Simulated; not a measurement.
The gradient vanishes at this geometry of C3H3 (charge +1).

```xyz
6

C     -0.5378    -0.5780    -0.0032
C     -0.2317     0.7548     0.0041
C      0.7695    -0.1767    -0.0009
H     -1.2801    -1.3758    -0.0076
H     -0.5515     1.7965     0.0097
H      1.8316    -0.4207    -0.0021
```
Charge +1, spin multiplicity 1.

A frequency calculation with PBE-D3(BJ)/def2-TZVP, restricted follows. What does it show?

Minimum. Modes (cm⁻¹): 747, 904, 904, 990, 990, 996, 1293, 1293, 1625, 3170, 3170, 3216. The finite-difference Hessian keeps the D3 coordination weights fixed.
